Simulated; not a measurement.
The numbers below are computed, except where a source is named.
Polarisability of the carbon ion C+, [He] 2s2 2p1, at imaginary frequency. Level of theory: non-relativistic Kohn-Sham, exchange-only LDA, spin-polarised, spherical densities, point nucleus; open shells are filled with parallel spins first (a radial shooting solver on a logarithmic mesh with Libxc functionals). Response by self-consistent Sternheimer equations with the Hartree and adiabatic exchange-only LDA kernel.

| w (hartree) | alpha1(iw) (bohr^3) |
|---|---|
| 0.00266 | 6.384 |
| 0.0143 | 6.377 |
| 0.0360 | 6.342 |
| 0.0697 | 6.231 |
| 0.118 | 5.971 |
| 0.186 | 5.481 |
| 0.280 | 4.715 |
| 0.413 | 3.724 |
| 0.605 | 2.665 |
| 0.892 | 1.714 |
| 1.35 | 0.9804 |
| 2.12 | 0.4877 |
| 3.59 | 0.2022 |
| 6.94 | 0.06465 |
| 17.5 | 0.01291 |

Static values: alpha1 = 6.384 bohr^3 (0.9460 angstrom^3; uncoupled 10.32). C6 = 15.57, triple-dipole C9 = 71.37 atomic units. One-pole (London) frequency 4 C6 / (3 alpha1^2) = 0.509 hartree, against 0.614 for minus the highest occupied eigenvalue. The dipole shielding factor is 0.833, as the force sum rule N/Z = 0.833 demands.

Timing: the run behind this needed 0.39 s (wall time) on one thread (processor not recorded).
